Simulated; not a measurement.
Reactions of CH₈AlNSSi, SMILES `[SiH3]C[NH][AlH][SH]`.

Isolated molecules relaxed with PBE0-D4/def2-TZVP; ΔE leaves out vibrations. CCSD(T)/CBS is the MP2 limit (def2-TZVPP, def2-QZVPP) plus CCSD(T) − MP2 in def2-TZVPP, frozen cores. This one scheme is used for every species. Functionals use def2-TZVPP. Each species was taken in one conformer, which may not be the lowest.

```csv
reaction,PBE-D4 (eV),HF/CBS(def2) (eV),MP2/CBS(def2) (eV),ωB97M-V (eV),CCSD(T)/CBS(def2) (eV)
`[SiH3]C[NH][AlH][SH]` + `CC1C[SiH2]1` → `CC1([SiH3])C[SiH2]1` + `C[NH][AlH][SH]`,-0.21,-0.19,-0.30,-0.23,-0.26
`[SiH3]C[NH][AlH][SH]` + CH₃OH → `C[O][AlH][SH]` + `NC[SiH3]`,-0.40,-0.58,-0.44,-0.46,-0.44
`[SiH3]C[NH][AlH][SH]` + `C=C(O)Cl` → `C=C(Cl)O[SiH3]` + `C[NH][AlH][SH]`,-0.91,-1.22,-1.08,-1.03,-1.05
`[SiH3]C[NH][AlH][SH]` + acetylene → `C#C[SiH3]` + `C[NH][AlH][SH]`,-0.49,-0.65,-0.54,-0.49,-0.51
`[SiH3]C[NH][AlH][SH]` + `CN(C)N` → `CN(C)N[SiH3]` + `C[NH][AlH][SH]`,-0.39,-0.56,-0.48,-0.46,-0.46
`[SiH3]C[NH][AlH][SH]` + `NCF` → `FC[NH][AlH][SH]` + `NC[SiH3]`,0.09,0.00,0.07,0.05,0.06
`[SiH3]C[NH][AlH][SH]` + `C=C[SiH](C)O` → `C=C[SiH](C)O[SiH3]` + `C[NH][AlH][SH]`,-1.09,-1.54,-1.28,-1.23,-1.26
`[SiH3]C[NH][AlH][SH]` + propane → `C[CH](C)[AlH][SH]` + `NC[SiH3]`,1.10,1.27,1.18,1.13,1.16
`[SiH3]C[NH][AlH][SH]` + SiH₄ → `[SiH3][AlH][SH]` + `NC[SiH3]`,0.72,0.92,0.99,0.93,0.89
```

Largest T1 diagnostic: 0.013, for `C#C`.

Wall times of runs on species here (4 to 16 atoms): PBE-D4/def2-TZVPP single point (21 runs), 0.4 to 7 s each on 2 to 4 threads, plus one NVIDIA H100 GPU for one of the runs; PBE0-D4/def2-TZVP vibrational analysis (16 runs), 6 s to 7.6 min each on 2 to 4 threads, plus one NVIDIA H100 GPU for one of the runs. They ran on various AMD EPYC, Arm Neoverse and Intel Xeon processors (where recorded). Some hosts and some GPUs were shared, and the program was a development build.
